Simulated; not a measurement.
Polarisability of neutral curium, [Rn] 5f7 6d1 7s2, at imaginary frequency. All-electron calculation, non-relativistic Kohn-Sham, LB94 model potential, spin-polarised, spherical densities, point nucleus; open shells are filled with parallel spins first (spin-orbit coupling, left out, can overturn this in heavy ions); relativity is left out, which matters for an element this heavy. Program: a radial shooting solver on a logarithmic mesh with Libxc functionals. Response by self-consistent Sternheimer equations with the Hartree and adiabatic LDA kernel.

| w (hartree) | alpha1(iw) (bohr^3) |
|---|---|
| 0.00266 | 164.5 |
| 0.0143 | 162.1 |
| 0.0360 | 150.4 |
| 0.0697 | 122.8 |
| 0.118 | 85.90 |
| 0.186 | 54.08 |
| 0.280 | 33.10 |
| 0.413 | 20.66 |
| 0.605 | 13.24 |
| 0.892 | 8.472 |
| 1.35 | 5.183 |
| 2.12 | 2.899 |
| 3.59 | 1.406 |
| 6.94 | 0.5247 |
| 17.5 | 0.1172 |

Static values: alpha1 = 164.5 bohr^3 (24.38 angstrom^3; uncoupled 322.5). C6 = 2660, triple-dipole C9 = 309100 atomic units. One-pole (London) frequency 4 C6 / (3 alpha1^2) = 0.131 hartree, against 0.217 for minus the highest occupied eigenvalue. Recommended static value: 144 bohr^3 (Schwerdtfeger and Nagle, 2023 table).

Cost: the run behind this took 2.1 s of wall time on one thread (processor not recorded).
